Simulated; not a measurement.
A set of 12 reactions (group exchange), with CCSD(T)/CBS values in kJ/mol:

```
                                                                                                         reaction      ΔE
                                                 `FCO[SiH2][SiH3]` + `O[SiH2]O` → `O[SiH](O)[SiH2][SiH3]` + `OCF`    76.5
                                                                                  `CBN` + `CCC` → `CC(C)BN` + CH₄     4.1
                                           `C[SiH2][SiH](O)O` + `F[SiH](F)F` → `O[SiH](O)[Si](F)(F)F` + `C[SiH3]`    11.6
                                                                       `C#CBN` + `[SnH4]` → `N[BH][SnH3]` + `C#C`    49.3
                                                      `C[Si](F)(F)[SiH3]` + SiH₄ → `C[Si](F)([SiH3])[SiH3]` + H–F   156.8
                                                        `N=[C](O)[AlH2]` + `CC(C)S` → `N=[C](O)[AlH][SH]` + `CCC`  -154.7
                                                  `O[SiH2]I` + `FCO[SiH2][SiH3]` → `O[SiH2]O[SiH2][SiH3]` + `FCI`   -38.6
                                       `N#C[SiH2]P` + `[F][GeH]([F])[Cl]` → `N#[C][Ge]([F])([F])[Cl]` + `[SiH3]P`    47.9
                                                            `O=CC1(O)CC1` + `CN[SiH3]` → `CN[SiH2]C=O` + `OC1CC1`    34.1
                                                                                `C=NC#CC` + BH₃ → `BC#CC` + `C=N`  -114.7
                                        `BC(F)[SiH2][SiH3]` + `C=CO[SiH2]F` → `BC(=C)O[SiH2]F` + `FC[SiH2][SiH3]`    -5.5
`[GeH3][SiH2][SiH2][SiH2][GeH2][GeH3]` + `[SiH3][GeH3]` → `[GeH3][SiH2][GeH2][GeH3]` + `[SiH3][SiH2][SiH2][GeH3]`     5.5
```

Isolated molecules relaxed with PBE0-D4/def2-TZVP; ΔE leaves out vibrations. CCSD(T)/CBS is the MP2 limit (def2-TZVPP, def2-QZVPP) plus CCSD(T) − MP2 in def2-TZVPP, frozen cores. This one scheme is used for every species. Functionals use def2-TZVPP. B3LYP here is the variant with VWN-RPA as its local correlation; programs differ in this. def2 core potentials past Kr. For Ge, I, Sn outer-core shells are correlated without core-valence functions, which leaves a few kJ/mol of doubt a bond. Scalar relativity is left out up to krypton. One conformer a species, not always the lowest.

**Question.** Give the mean, mean absolute and largest difference (level minus CCSD(T)/CBS, kJ/mol) for: PBE-D4, PBE0-D4, B3LYP-D4, ωB97M-V, B2PLYP, r2SCAN, PBE0, B3LYP, HF/def2-TZVPP, CCSD/def2-TZVPP, CCSD(T)/def2-TZVPP, SCS-MP2/def2-QZVPP, HF/CBS(def2), MP2/CBS(def2). (Estimate.)

**Answer.** The calculation gave: 
```
             level  mean  mean absolute  largest
            PBE-D4  -0.2            8.5    -25.1
           PBE0-D4   0.6            7.2    -18.6
          B3LYP-D4   1.6            3.4     11.8
           ωB97M-V   2.7            3.3      9.1
            B2PLYP   2.1            4.6     12.9
            r2SCAN   2.7            6.2     13.7
              PBE0   0.9            7.6    -17.0
             B3LYP   2.0            5.8     13.8
     HF/def2-TZVPP   4.7           11.5     36.1
   CCSD/def2-TZVPP   0.5            2.8      7.6
CCSD(T)/def2-TZVPP   0.2            2.0     -8.1
SCS-MP2/def2-QZVPP   2.0            3.8     12.1
      HF/CBS(def2)   5.0           11.5     38.8
     MP2/CBS(def2)   1.9            2.2      6.4
```

The largest T1 diagnostic in the set is 0.015, for `N=[C](O)[AlH2]` (customary mark 0.02).

CCSD(T)/CBS is a level of theory with its own doubt, and the functionals carry their triple-zeta basis error, so these figures describe this set and don't rank the functionals.

Wall times of runs on species here (2 to 20 atoms): PBE-D4/def2-TZVPP single point (46 runs), 0.2 to 12 s each on 2 to 8 threads, plus one NVIDIA H100 GPU for 5 of the runs; B3LYP-D4/def2-TZVPP single point (46 runs), 0.25 s to 2.3 min each on 2 to 8 threads, plus one NVIDIA H100 GPU for 5 of the runs; CCSD(T)/def2-QZVPP single point (8 runs), 0.75 to 21 s each on 2 threads, plus one NVIDIA H100 GPU for 2 of the runs; wB97M-V/def2-TZVPP single point (46 runs), 0.55 to 21 s each on 2 to 8 threads, plus one NVIDIA H100 GPU for 5 of the runs; PBE0-D4/def2-TZVP relaxation (46 runs), 0.76 s to 1.9 min each on 2 to 8 threads, plus one NVIDIA H100 GPU for 5 of the runs; PBE0-D4/def2-TZVP vibrational analysis (32 runs), 1.2 s to 6.1 min each on 2 to 8 threads, plus one NVIDIA H100 GPU for one of the runs. They ran on various AMD EPYC, Arm Neoverse and Intel Xeon processors (where recorded). Some hosts and some GPUs were shared, so the times are rough. The program was a development build.
